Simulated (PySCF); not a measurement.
H2Zn (SMILES [ZnH2]), singlet, geometry from GFN2-xTB (such geometries of metal compounds can be far from the true shape); M062X/def2-TZVP, IEF-PCM(toluene) run with PySCF.

Input for PySCF:
```python
from pyscf import gto, scf, dft, solvent

mol = gto.M(
    atom='''
Zn    0.00000000    0.00000000    0.00000000
H    -0.00000000   -0.00000000   -1.49925462
H     0.00000000    0.00000000    1.49925462
''',
    basis='def2-tzvp',
    verbose=4,
)

mf = dft.RKS(mol)
mf.xc = 'm062x'
mf = mf.PCM()
mf.with_solvent.method = 'IEF-PCM'
mf.with_solvent.eps = 2.3741
mf.with_solvent.lebedev_order = 41
mf.kernel()
```

Question: Predict the main parts of the log of this PySCF run.

Answer: 
```
PySCF version 2.14.0

[INPUT] verbose = 4
[INPUT] num. atoms = 3
[INPUT] num. electrons = 32
[INPUT] charge = 0
[INPUT] spin (= nelec alpha-beta = 2S) = 0
[INPUT] symmetry False subgroup None
[INPUT] Mole.unit = angstrom
[INPUT] Symbol           X                Y                Z      unit          X                Y                Z       unit  Magmom
[INPUT]  1 Zn     0.000000000000   0.000000000000   0.000000000000 AA    0.000000000000   0.000000000000   0.000000000000 Bohr   0.0
[INPUT]  2 H      0.000000000000   0.000000000000  -1.499254620000 AA    0.000000000000   0.000000000000  -2.833180622789 Bohr   0.0
[INPUT]  3 H      0.000000000000   0.000000000000   1.499254620000 AA    0.000000000000   0.000000000000   2.833180622789 Bohr   0.0

nuclear repulsion = 21.3540921158942
number of shells = 24
number of NR pGTOs = 111
number of NR cGTOs = 60
basis = def2-tzvp
ecp = {}

******** <class 'pyscf.solvent._attach_solvent.PCMRKS'> ********
method = PCMRKS
initial guess = minao
damping factor = 0
level_shift factor = 0
DIIS = <class 'pyscf.scf.diis.CDIIS'>
diis_start_cycle = 1
diis_space = 8
diis_damp = 0
SCF conv_tol = 1e-09
SCF conv_tol_grad = None
SCF max_cycles = 50
direct_scf = True
direct_scf_tol = 1e-13
XC library pyscf.dft.libxc version 7.1.2
    S. Lehtola, C. Steigemann, M. J. T. Oliveira, and M. A. L. Marques,  SoftwareX 7, 1–5 (2018)
XC functionals = m062x
    Y. Zhao and D. G. Truhlar,  Theor. Chem. Acc. 120, 215 (2008)
    Y. Zhao and D. G. Truhlar,  Theor. Chem. Acc. 120, 215 (2008)
radial grids:
    Treutler-Ahlrichs [JCP 102, 346 (1995); DOI:10.1063/1.469408] (M4) radial grids

becke partition: Becke, JCP 88, 2547 (1988); DOI:10.1063/1.454033
pruning grids: <function nwchem_prune>
grids dens level: 3
symmetrized grids: False
atomic radii adjust function: <function treutler_atomic_radii_adjust>
small_rho_cutoff = 0
******** <class 'pyscf.solvent.pcm.PCM'> (In testing) ********

WARN: PCM is an experimental feature. It is still in testing.
Features and APIs may be changed in the future.

lebedev_order = 41 (590 grids per sphere)
eps = 2.3741
frozen = False
Set gradient conv threshold to 3.16228e-05
Initial guess from minao.
tot grids = 40256
PCM E_diel = -0.0017222527986705
Solvent Energy = -0.0017222527986705
init E= -1780.06588304738
  HOMO = -0.278117703829026  LUMO = 0.016420870130894  gap/eV = 8.01480
PCM E_diel = -0.0113359245284692
Solvent Energy = -0.0113359245284692
cycle= 1 E= -1780.50936687271  delta_E= -0.443  |g|= 0.514  |ddm|= 1.22
  HOMO = -0.328234260227809  LUMO = 0.00365580241221809  gap/eV = 9.03119
PCM E_diel = -0.00854272057620958
Solvent Energy = -0.00854272057620958
cycle= 2 E= -1780.48854520315  delta_E= 0.0208  |g|= 0.821  |ddm|= 0.379
  HOMO = -0.324682341933472  LUMO = 0.00791804519084031  gap/eV = 9.05052
PCM E_diel = -0.00927651614134912
Solvent Energy = -0.00927651614134912
cycle= 3 E= -1780.53177460073  delta_E= -0.0432  |g|= 0.0143  |ddm|= 0.173
  HOMO = -0.327909819376456  LUMO = 0.00914945408217436  gap/eV = 9.17185
PCM E_diel = -0.00954137563950787
Solvent Energy = -0.00954137563950787
cycle= 4 E= -1780.53187290885  delta_E= -9.83e-05  |g|= 0.00607  |ddm|= 0.0214
  HOMO = -0.327381365870047  LUMO = 0.00908454293684679  gap/eV = 9.15570
PCM E_diel = -0.00953181618430763
Solvent Energy = -0.00953181618430763
cycle= 5 E= -1780.53187964705  delta_E= -6.74e-06  |g|= 0.000349  |ddm|= 0.00748
  HOMO = -0.327404137372775  LUMO = 0.00908491953314086  gap/eV = 9.15633
PCM E_diel = -0.00953565022999537
Solvent Energy = -0.00953565022999537
cycle= 6 E= -1780.53187971006  delta_E= -6.3e-08  |g|= 5.49e-05  |ddm|= 0.00108
  HOMO = -0.327397096233621  LUMO = 0.00909015759644787  gap/eV = 9.15628
PCM E_diel = -0.00953589019416365
Solvent Energy = -0.00953589019416365
cycle= 7 E= -1780.53187971106  delta_E= -1e-09  |g|= 1.69e-05  |ddm|= 9.96e-05
  HOMO = -0.327399086158033  LUMO = 0.00908962788464109  gap/eV = 9.15632
PCM E_diel = -0.00953583972085244
Solvent Energy = -0.00953583972085244
cycle= 8 E= -1780.5318797111  delta_E= -4.16e-11  |g|= 1.99e-06  |ddm|= 1.43e-05
  HOMO = -0.327398873990779  LUMO = 0.00908956551260164  gap/eV = 9.15632
PCM E_diel = -0.00953582388988737
Solvent Energy = -0.00953582388988737
Extra cycle  E= -1780.5318797111  delta_E= 1.14e-12  |g|= 3.32e-06  |ddm|= 2.45e-06
converged SCF energy = -1780.5318797111
```
